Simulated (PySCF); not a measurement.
Isomers of C7H12N (doublet state), one GFN2-xTB conformer each. Single-point energies are computed at B3LYP/pcH-1 (PySCF, gas phase, no added dispersion term), electronic only. GFN2-xTB treats the open shell by occupation alone, and not every SCF solution was tested for stability.

| SMILES | GFN2-xTB relative energy (kJ/mol) |
| --- | --- |
| CCC1=CCN[CH]C1 | 0.0 |
| [H]/N=C1\C[C@H](CC)[C]1C | 1.5 |
| C=C[C@@H]1[N]C[C@@H]1CC | 105.4 |
| C[C@@H]1C=CCC[C@H]1[NH] | 39.7 |
| CC#CC[N]C(C)C | 126.9 |

Conformers: `[CH3:1][CH2:2][C:3]1=[CH:4][CH2:5][NH:6][CH:7][CH2:8]1` (doublet state) with C1–C2–C3–C4 -107°, C3–C4–C5–N6 -16°, C4–C5–N6–C7 38°, C5–N6–C7–C8 -45°, N6–C7–C8–C3 27°; `[H]/[N:6]=[C:5]1\[CH2:4][C@H:3]([CH2:2][CH3:1])[C:7]1[CH3:8]` (doublet state) with C1–C2–C3–C4 74°; `[CH2:1]=[CH:2][C@@H:3]1[N:4][CH2:5][C@@H:6]1[CH2:7][CH3:8]` (doublet state) with C1–C2–C3–N4 -3°, C5–C6–C7–C8 72°; `[CH3:1][C@@H:2]1[CH:3]=[CH:4][CH2:5][CH2:6][C@H:7]1[NH:8]` (doublet state) with C6–C7–N8–H 29°, C1–C2–C3–C4 -139°, C3–C4–C5–C6 -15°, C4–C5–C6–C7 48°, C5–C6–C7–N8 172°; `[CH3:1][C:2]#[C:3][CH2:4][N:5][CH:6]([CH3:7])[CH3:8]` (doublet state) with C3–C4–N5–C6 -6°, C4–N5–C6–C7 162°.

What does B3LYP/pcH-1 give for the same structures?

```
                  SMILES  B3LYP/pcH-1 E (Eh)  B3LYP/pcH-1 (kJ/mol)  GFN2-xTB (kJ/mol)  point group
          CCC1=CCN[CH]C1          -328.67947                   0.0                0.0           C1
[H]/N=C1\C[C@H](CC)[C]1C          -328.67737                   5.5                1.5           C1
 C[C@@H]1C=CCC[C@H]1[NH]          -328.66986                  25.2               39.7           C1
 C=C[C@@H]1[N]C[C@@H]1CC          -328.63425                 118.7              105.4           C1
           CC#CC[N]C(C)C          -328.63008                 129.7              126.9           C1
```

Both levels put the same isomer lowest; measured from each level's own lowest isomer, the values differ by up to 14.5 kJ/mol (C[C@@H]1C=CCC[C@H]1[NH]: 39.7 against 25.2). As drawn, the lowest has an N–H bond, which the highest lacks. Neighbours under 21 kJ/mol apart (CCC1=CCN[CH]C1 and [H]/N=C1\C[C@H](CC)[C]1C; [H]/N=C1\C[C@H](CC)[C]1C and C[C@@H]1C=CCC[C@H]1[NH]; C=C[C@@H]1[N]C[C@@H]1CC and CC#CC[N]C(C)C) can change places with a better method, another conformer or zero-point energy.

Cost: 5 timed runs behind this (inputs of 20 atoms) needed 90 s to 2.3 min of wall time each (median 96 s), on one thread of various Arm Neoverse and Intel Xeon processors. The hosts were shared with other jobs, which can slow a run.
